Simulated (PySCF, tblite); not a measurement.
Isomers of C3H11NSSi2. Computed values, GFN2-xTB/tblite, gas phase, harmonic and unscaled. The method is semi-empirical: single wavenumbers can be off by several per cent or more. Modes of hydrogen on silicon can be 10 to 20 % off. One conformer each.

Electronic energies: PBE0/pcSseg-1 single points on the GFN2-xTB geometries (PySCF, gas phase).

```json
{"SMILES": "CS[Si@@H]1NCC[SiH2]1", "electronic energy, lowest = 0 (kJ/mol)": "63.4"}
{"SMILES": "[SiH3]N[SiH2]SC1CC1", "electronic energy, lowest = 0 (kJ/mol)": "110.6"}
{"SMILES": "CN1CC[SiH2]S[SiH2]1", "electronic energy, lowest = 0 (kJ/mol)": "0.0"}
```

Question: How do GFN2-xTB zero-point energies change the relative energies?

Answer: 
```tsv
SMILES	ZPE (kJ/mol)	of it from modes above 1550 cm⁻¹	electronic (kJ/mol)	with ZPE, lowest = 0 (kJ/mol)	lowest mode (cm⁻¹)	rings
CN1CC[SiH2]S[SiH2]1	353.1	177.6	0.0	0.0	46	1
CS[Si@@H]1NCC[SiH2]1	353.3	184.4	63.4	63.6	40	1
[SiH3]N[SiH2]SC1CC1	337.6	180.6	110.6	95.0	31	1
```

The zero-point energies span 15.7 kJ/mol, from `[SiH3]N[SiH2]SC1CC1` to `CS[Si@@H]1NCC[SiH2]1`. The order is unchanged.

Question: And how do the electronic energies of GFN2-xTB itself compare?

Answer: `CN1CC[SiH2]S[SiH2]1` 0.0; `CS[Si@@H]1NCC[SiH2]1` 147.4; `[SiH3]N[SiH2]SC1CC1` 83.8 kJ/mol, lowest = 0. Against the energies above, taken from the same isomer `CN1CC[SiH2]S[SiH2]1`, the largest difference is 84.0 kJ/mol.

Question: What do entropy and thermal enthalpy add at 298.15 K and 1 bar (rigid rotor, harmonic oscillator, one conformer each)?

Answer: 
```csv
SMILES,point group,symmetry number,S (J/(mol K)),H − H(0) (kJ/mol),ZPE + H − H(0) − TS (kJ/mol)
CN1CC[SiH2]S[SiH2]1,C1,1,409.4,28.85,259.9
CS[Si@@H]1NCC[SiH2]1,C1,1,427.7,30.73,256.5
[SiH3]N[SiH2]SC1CC1,C1,1,455.8,32.59,234.3
```

Wall-clock times with 18 atoms in the input: PBE0/pcSseg-1 NMR shielding in PySCF (3 runs), 38 to 85 s each. They ran on one thread of Arm Neoverse V1 or Intel Xeon at 2.5 GHz. The hosts were shared with other jobs.
